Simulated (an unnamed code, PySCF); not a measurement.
Species: MgO, charge 0, multiplicity 1. SMILES: [O]=[Mg]
Geometry: optimised at B3LYP-D3(BJ)/def2-TZVP (unnamed code).

Property: vertical ionisation energy (to the doublet state of charge +1; each state is the SCF solution reached for its spin; for the singlet the Hartree-Fock reference is unstable and T1 is 0.049), in eV. Correlated levels leave the core frozen; radicals and triplets are spin-unrestricted; no spin-orbit term is included. No relativistic terms. CBS marks a two-point X^-3 extrapolation of the correlation energy; Hartree-Fock from the larger set. [CCSD(T)-MP2]/basis is that difference in the basis named.

```
level                                                          program  vertical ionisation energy (eV)
-------------------------------------------------------------  -------  -------------------------------
HF/def2-QZVPPD                                                 unnamed                             4.98
SVWN5/def2-TZVPD                                               unnamed                              [?]
r2SCAN/def2-TZVPD                                              unnamed                             7.65
PBE0/def2-TZVPD                                                unnamed                              [?]
M06-2X/def2-TZVPD                                                PySCF                             7.49
wB97X-V/def2-TZVPD                                             unnamed                             7.39
B2PLYP/def2-TZVPD                                              unnamed                             8.04
MP2/def2-SVPD                                                  unnamed                              [?]
MP2/CBS(def2-TZVPPD,def2-QZVPPD)                               unnamed                             8.37
RI-MP2/def2-TZVPPD                                             unnamed                              [?]
RI-MP2/CBS(def2-TZVPPD,def2-QZVPPD)                            unnamed                             8.37
SCS-MP2/def2-SVPD                                              unnamed                              [?]
SCS-MP2/def2-QZVPPD                                            unnamed                             8.15
CCSD/def2-SVPD                                                 unnamed                             7.42
CCSD/def2-TZVPPD                                               unnamed                             7.41
CCSD/CBS(def2-TZVPPD,def2-QZVPPD)                              unnamed                             7.42
CCSD(T)/def2-SVPD                                              unnamed                             7.84
RI-MP2/CBS(def2-TZVPPD,def2-QZVPPD)+[CCSD(T)-MP2]/def2-QZVPPD  unnamed                             7.90
CCSD(T)/CBS(def2-TZVPPD,def2-QZVPPD)                           unnamed                             7.88
```

Task: Some entries are withheld; supply them.

Result: 
- SVWN5/def2-TZVPD, vertical ionisation energy (eV): 8.53
- PBE0/def2-TZVPD, vertical ionisation energy (eV): 7.53
- MP2/def2-SVPD, vertical ionisation energy (eV): 8.23
- RI-MP2/def2-TZVPPD, vertical ionisation energy (eV): 8.29
- SCS-MP2/def2-SVPD, vertical ionisation energy (eV): 8.05
